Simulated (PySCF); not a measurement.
Results of a calculation; reference values are marked as such.
# AsH2Se2S

The system: AsH2Se2S, a small molecule (built as: end group S); neutral, doublet. The structure, one conformer, was relaxed in the gas phase by PBE0-D3(BJ)/def2-SVP. No frequency run checks that it is a minimum.

SMILES: [S][As]([SeH])[SeH]

```
atom   x (Å)   y (Å)   z (Å)
 Se1   2.098   0.515  -0.006
 As2  -0.242   0.572  -0.433
 Se3  -0.870  -1.449   0.707
  S4  -1.002   2.305   0.435
  H5   2.290  -0.616  -0.932
  H6  -2.254  -1.357   0.205
```

EPR values by unrestricted B3LYP, IGLO-III on S, def2-TZVP-core on As Se, pcH-1 on H (-core: s and p functions uncontracted, three tight s functions added).

Problem. Predict g and the largest hyperfine couplings. Where does the spin sit?

Solution. g = 2.0171, 2.0679, 2.1188. The spin sits on S4 (55 %, bonded to 1 As) by Mulliken populations.
| atom | isotope | isotropic (MHz) | dipolar, principal values (MHz) |
| --- | --- | --- | --- |
| As2 | 75As | 897.7 | -76.9, -63.9, 140.8 |
| Se3 | 77Se | 2.1 | -98.2, -84.7, 182.8 |
| Se1 | 77Se | -11.9 | -86.9, -67.8, 154.6 |
| S4 | 33S | 12.9 | -51.6, -50.1, 101.7 |
| H5 | 1H | -5.3 | -3.1, 0.1, 3.1 |
| H6 | 1H | -4.5 | -3.4, 0.2, 3.2 |

Problem. How do the isotropic couplings move with BHandHLYP?

Solution. As2 897.7 to 807.9 MHz, Se3 2.1 to -6.7 MHz, Se1 -11.9 to -21.3 MHz, S4 12.9 to 20.7 MHz.

Hyperfine couplings lack scalar relativity, which matters from Cu on.

Timing: of two timed runs behind this (inputs of 6 atoms), the shorter took 6.4 min of wall time and the longer 7 min, on one thread of Arm Neoverse V2. The hosts were shared with other jobs.
